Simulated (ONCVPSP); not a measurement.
Building the ONCV potential for nitrogen (N) (LDA (Perdew-Wang 92), scalar-relativistic).

ONCVPSP 4.0.1 input, shortened (lines: element, Z, core and valence counts, functional; n l f; lmax; l rc ep ncon nbas qcut; lloc lpopt rc5 dvloc0; l nproj debl; icmod fcfact rcfact), LDA (Perdew-Wang 92), scalar-relativistic:

```
  N 7.00    1    2  -001012      upf
    1    0    2.00
    2    0    2.00
    2    1    2.00
    2
    0    1.00    0.00    4    8    5.00
    1    1.85    0.00    4    9    5.70
    2    1.75    0.18    4    7    4.60
    4    5    0.75    6.00
    0    2    2.00
    1    2    2.30
    2    2    0.40
    0    0.00    0.00
```

All-electron outer shells of the reference configuration (LDA (PZ), scalar-relativistic, ld1.x):

```tsv
shell	level (eV)	outermost node (bohr)	outermost maximum (bohr)
1s	-398.47	–	0.15
2s	-32.25	0.32	0.99
2p	-20.82	–	0.91
```

(1) Estimate the cutoffs (Ha) at which the residual kinetic energy of the hardest occupied pseudo-wave falls to 1 and 0.1 mHa per electron.

(2) What does a ghost test show?

(3) Which valence shell sets the plane-wave cutoff?

(4) Tests: 2s2 2p3; 2s2 2p1; 2s2 2p0; 2s1 2p0. Which has the largest error in its energy relative to the reference configuration, and how large is it?

Answers

(1) 139 Ha and 175 Ha.

(2) No bound ghost flagged; GHOST(+) flags only above 600 eV.

(3) 2s: 139 Ha for 1 mHa per electron, against 15 Ha for 2p.

(4) 2s1 2p0, with +2599 meV (all-electron minus pseudo) on +153.62 eV.

The ONCVPSP run behind this took 2.8 s on one thread (processor not recorded).
